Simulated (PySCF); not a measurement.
Orbital levels and atomic charges

System: C23H64Si22 (nanocrystal SiC).

Cartesian coordinates (Å):
```
  1 C    -3.118   -1.342   -1.325
  2 C    -6.236   -1.329   -1.314
  3 C    -9.358   -1.321   -1.307
  4 C    -1.557   -0.596    1.279
  5 Si   -1.557   -0.505   -0.629
  6 C    -4.671   -0.595    1.287
  7 Si   -4.671   -0.499   -0.620
  8 Si   -3.112   -1.407    1.991
  9 C    -7.786   -0.581    1.300
 10 Si   -7.789   -0.485   -0.611
 11 Si   -6.228   -1.406    1.996
 12 C   -10.903   -0.571    1.279
 13 Si  -10.916   -0.488   -0.622
 14 Si   -9.349   -1.372    2.022
 15 C    -1.556    1.324   -1.184
 16 C    -4.669    1.331   -1.171
 17 C    -7.782    1.347   -1.168
 18 C   -10.891    1.326   -1.194
 19 Si   -3.108    2.250   -0.621
 20 Si   -6.218    2.261   -0.609
 21 Si   -9.345    2.283   -0.646
 22 C     9.358   -1.321   -1.308
 23 C     6.236   -1.330   -1.314
 24 C     3.119   -1.342   -1.324
 25 C     0.000   -1.346   -1.328
 26 C    10.903   -0.570    1.279
 27 Si   10.916   -0.488   -0.622
 28 C     7.787   -0.580    1.300
 29 Si    7.789   -0.484   -0.612
 30 Si    9.350   -1.371    2.021
 31 C     4.670   -0.594    1.288
 32 Si    4.670   -0.499   -0.619
 33 Si    6.227   -1.404    1.997
 34 C     1.557   -0.596    1.279
 35 Si    1.558   -0.505   -0.629
 36 Si    3.112   -1.407    1.992
 37 Si    0.000   -1.405    1.988
 38 C    10.891    1.326   -1.195
 39 C     7.781    1.347   -1.168
 40 C     4.669    1.331   -1.171
 41 C     1.556    1.323   -1.184
 42 Si    9.345    2.283   -0.647
 43 Si    6.218    2.261   -0.609
 44 Si    3.108    2.250   -0.622
 45 Si    0.000    2.246   -0.629
 46 H    -3.121   -1.291   -2.411
 47 H    -3.120   -2.397   -1.064
 48 H    -6.239   -1.278   -2.401
 49 H    -6.240   -2.385   -1.057
 50 H    -9.358   -1.274   -2.394
 51 H    -9.359   -2.376   -1.045
 52 H    -1.558    0.438    1.630
 53 H    -4.668    0.437    1.642
 54 H    -3.108   -1.293    3.462
 55 H    -3.115   -2.849    1.683
 56 H    -7.773    0.452    1.653
 57 H    -6.230   -1.302    3.467
 58 H    -6.240   -2.845    1.676
 59 H   -11.774   -1.118    1.631
 60 H   -11.006    0.438    1.674
 61 H   -12.132   -1.155   -1.149
 62 H    -9.391   -1.223    3.488
 63 H    -9.371   -2.817    1.738
 64 H    -1.559    1.325   -2.276
 65 H    -4.672    1.333   -2.264
 66 H    -7.769    1.341   -2.260
 67 H   -10.958    1.352   -2.280
 68 H   -11.776    1.841   -0.826
 69 H    -3.107    3.612   -1.191
 70 H    -3.105    2.412    0.843
 71 H    -6.214    3.624   -1.176
 72 H    -6.221    2.421    0.856
 73 H    -9.371    3.625   -1.259
 74 H    -9.373    2.480    0.813
 75 H     9.357   -1.274   -2.394
 76 H     9.359   -2.376   -1.045
 77 H     6.240   -1.279   -2.400
 78 H     6.241   -2.385   -1.055
 79 H     3.122   -1.291   -2.410
 80 H     3.120   -2.397   -1.063
 81 H     0.000   -1.297   -2.414
 82 H     0.000   -2.401   -1.066
 83 H    11.774   -1.118    1.630
 84 H    11.007    0.439    1.672
 85 H    12.132   -1.154   -1.149
 86 H     7.774    0.453    1.653
 87 H     9.391   -1.222    3.488
 88 H     9.372   -2.816    1.737
 89 H     4.668    0.438    1.642
 90 H     6.230   -1.299    3.468
 91 H     6.240   -2.844    1.678
 92 H     1.557    0.438    1.629
 93 H     3.109   -1.292    3.462
 94 H     3.115   -2.848    1.684
 95 H     0.000   -1.288    3.459
 96 H     0.000   -2.847    1.682
 97 H    10.958    1.352   -2.281
 98 H    11.775    1.841   -0.826
 99 H     7.769    1.340   -2.261
100 H     4.672    1.332   -2.264
101 H     1.559    1.325   -2.276
102 H     9.371    3.625   -1.260
103 H     9.373    2.480    0.812
104 H     6.214    3.624   -1.177
105 H     6.220    2.421    0.855
106 H     3.107    3.611   -1.192
107 H     3.104    2.413    0.842
108 H     0.000    3.608   -1.199
109 H     0.000    2.408    0.835
```

Method: PBE/def2-SVP, gas phase, PySCF, fitting set def2-universal-JFIT, grid level 1.

(1) Give the orbital energies near the gap.

(2) Give the partial charges of the non-hydrogen atoms.

Answers

(1) 
```
orbital     eV
 HOMO-4  -6.58
 HOMO-3  -6.44
 HOMO-2  -6.32
 HOMO-1  -5.99
   HOMO  -5.57
   LUMO  -0.68
 LUMO+1  -0.36
 LUMO+2  -0.36
 LUMO+3  -0.28
```

(2) 
| atom | Mulliken | IAO | Hirshfeld |
| --- | --- | --- | --- |
| C1 | -0.23 | -0.80 | -0.24 |
| C2 | -0.23 | -0.80 | -0.24 |
| C3 | -0.30 | -0.80 | -0.24 |
| C4 | -0.53 | -0.89 | -0.26 |
| Si5 | 0.36 | 0.99 | 0.34 |
| C6 | -0.53 | -0.89 | -0.26 |
| Si7 | 0.36 | 0.99 | 0.34 |
| Si8 | 0.39 | 0.71 | 0.30 |
| C9 | -0.55 | -0.90 | -0.26 |
| Si10 | 0.38 | 0.99 | 0.35 |
| Si11 | 0.39 | 0.71 | 0.30 |
| C12 | -0.37 | -0.81 | -0.23 |
| Si13 | 0.39 | 0.87 | 0.33 |
| Si14 | 0.38 | 0.71 | 0.30 |
| C15 | -0.51 | -0.88 | -0.26 |
| C16 | -0.52 | -0.88 | -0.26 |
| C17 | -0.53 | -0.88 | -0.26 |
| C18 | -0.37 | -0.80 | -0.23 |
| Si19 | 0.37 | 0.70 | 0.29 |
| Si20 | 0.37 | 0.70 | 0.29 |
| Si21 | 0.37 | 0.70 | 0.30 |
| C22 | -0.30 | -0.80 | -0.24 |
| C23 | -0.23 | -0.80 | -0.24 |
| C24 | -0.23 | -0.80 | -0.24 |
| C25 | -0.23 | -0.80 | -0.24 |
| C26 | -0.37 | -0.81 | -0.23 |
| Si27 | 0.39 | 0.87 | 0.33 |
| C28 | -0.55 | -0.89 | -0.26 |
| Si29 | 0.38 | 0.99 | 0.35 |
| Si30 | 0.38 | 0.71 | 0.30 |
| C31 | -0.53 | -0.89 | -0.26 |
| Si32 | 0.36 | 0.99 | 0.34 |
| Si33 | 0.39 | 0.71 | 0.30 |
| C34 | -0.53 | -0.89 | -0.26 |
| Si35 | 0.36 | 0.99 | 0.34 |
| Si36 | 0.39 | 0.71 | 0.30 |
| Si37 | 0.39 | 0.71 | 0.30 |
| C38 | -0.37 | -0.80 | -0.23 |
| C39 | -0.53 | -0.88 | -0.26 |
| C40 | -0.52 | -0.88 | -0.26 |
| C41 | -0.51 | -0.88 | -0.26 |
| Si42 | 0.37 | 0.70 | 0.30 |
| Si43 | 0.37 | 0.70 | 0.29 |
| Si44 | 0.37 | 0.70 | 0.29 |
| Si45 | 0.37 | 0.70 | 0.29 |

Run time: the TDDFT PBE/def2-SVP run behind this (109 atoms in its input) needed 1.9 min on 8 threads of Intel Xeon 6975P-C, with a peak memory of 5.7 GiB. The host was shared with other jobs, which can slow a run.
